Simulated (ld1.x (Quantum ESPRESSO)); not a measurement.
# Scattering properties, TM potential for H (Z = 1)

| Quantity | Value |
| --- | --- |
| Element | H (Z = 1) |
| Generator | ld1.x (Quantum ESPRESSO) 7.5 |
| Type | norm-conserving Troullier–Martins (Kleinman–Bylander form) |
| Functional | PBEsol |
| Relativity | scalar-relativistic |
| Frozen core | none |
| Valence charge | 1 |
| Reference configuration | 1s1 |
| Partial waves | 1s (bound): rc 1.25 bohr |
| Local potential | all-electron potential smoothed inside 1.25 bohr (lloc = -1) |
| Core correction | none |

The phase is arctan(r·u′/u) with u = r·R(r), unwrapped; energies in Ry, scanned from -2 to 5 Ry. A pole is an energy at which the radial function vanishes at the test radius. The pseudo phase is shifted by a multiple of π to meet the all-electron one at the reference energy, and phase errors are pseudo minus all-electron; the curves can meet again beyond the range given. Levels narrower than the energy grid can be missing from the lists of poles.

```
channel  radius (bohr)  reference energy (Ry)  poles, all-electron  poles, pseudo  unbroken range about the reference energy with phases within 0.05 rad  phase error 1 Ry above the reference energy (rad)
      s           1.36                  -0.47                 2.14           2.17                                                        the whole range                                             +0.001
```

Phases in the s channel:

```
E (Ry)  all-electron  pseudo
 -2.00         0.865   0.865
 -1.76         0.787   0.787
 -1.52         0.686   0.686
 -1.28         0.552   0.552
 -1.04         0.373   0.373
 -0.80         0.139   0.139
 -0.56        -0.145  -0.145
 -0.32        -0.444  -0.444
 -0.08        -0.712  -0.711
  0.16        -0.925  -0.925
  0.40        -1.087  -1.086
  0.64        -1.209  -1.208
  0.88        -1.302  -1.301
  1.12        -1.376  -1.374
  1.36        -1.435  -1.433
  1.60        -1.484  -1.482
  1.84        -1.526  -1.523
  2.08        -1.562  -1.559
  2.32        -1.594  -1.590
  2.56        -1.623  -1.619
  2.80        -1.650  -1.645
  3.04        -1.675  -1.670
  3.28        -1.699  -1.693
  3.52        -1.722  -1.715
  3.76        -1.745  -1.737
  4.00        -1.768  -1.759
  4.24        -1.791  -1.781
  4.48        -1.815  -1.804
  4.72        -1.840  -1.827
  4.96        -1.867  -1.851
```

The calculation behind this needed 0.25 s of wall time on one thread (processor not recorded).
